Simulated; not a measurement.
Cu(NCMe)(SH) (C2H4CuNS). Total charge 0; singlet. Geometry PBE0-D4/def2-SVP.

```csv
atom,x (Å),y (Å),z (Å)
C1,0.8114,0.1538,-0.2518
C2,2.1012,0.4752,-0.8231
Cu3,-1.8515,-0.5456,0.9782
N4,-0.2177,-0.1046,0.2066
S5,-3.7074,-1.0787,1.9082
H6,2.9016,0.0684,-0.1881
H7,2.2219,1.5661,-0.8943
H8,2.1875,0.0386,-1.8288
H9,-4.4469,-0.5732,0.8930
```

**Question.** Estimate the orbital energies around the gap (eV) with HF/STO-3G, HF/def2-TZVP, PBE-D4/def2-SVP, r2SCAN-D4/def2-TZVP, B97M-V/def2-TZVP.

**Answer.** 
| orbital | HF/STO-3G | HF/def2-TZVP | PBE-D4/def2-SVP | r2SCAN-D4/def2-TZVP | B97M-V/def2-TZVP |
| --- | --- | --- | --- | --- | --- |
| HOMO−5 | -8.84 | -13.27 | -5.89 | -6.41 | -6.45 |
| HOMO−4 | -8.36 | -13.06 | -5.49 | -5.97 | -6.04 |
| HOMO−3 | -6.16 | -12.33 | -5.25 | -5.90 | -5.95 |
| HOMO−2 | -5.58 | -11.44 | -5.24 | -5.90 | -5.95 |
| HOMO−1 | -5.57 | -8.58 | -4.97 | -5.35 | -5.32 |
| HOMO | -1.97 | -7.72 | -3.98 | -4.51 | -4.51 |
| LUMO | 4.56 | 2.00 | -1.57 | -1.60 | -1.52 |
| LUMO+1 | 4.92 | 3.04 | -1.50 | -1.54 | -1.47 |
| LUMO+2 | 8.56 | 3.07 | -0.36 | -0.16 | -0.70 |
| LUMO+3 | 8.66 | 3.09 | 0.51 | 0.72 | 0.23 |
| LUMO+4 | 13.84 | 4.88 | 1.72 | 1.60 | 1.47 |
| LUMO+5 | 14.96 | 4.89 | 1.93 | 2.34 | 1.70 |

Time and hardware: 5 timed runs behind this (inputs of 9 atoms) took 0.35 to 4.3 s of wall time each (median 1.2 s), on 2 threads of AMD EPYC 9R45. Among them: PBE-D4/def2-SVP single point, 0.6 s; r2SCAN-D4/def2-TZVP single point, 2.2 s; B97M-V/def2-TZVP single point, 4.3 s. This isn't a like-for-like benchmark. The hosts were shared, and the program was a development build.
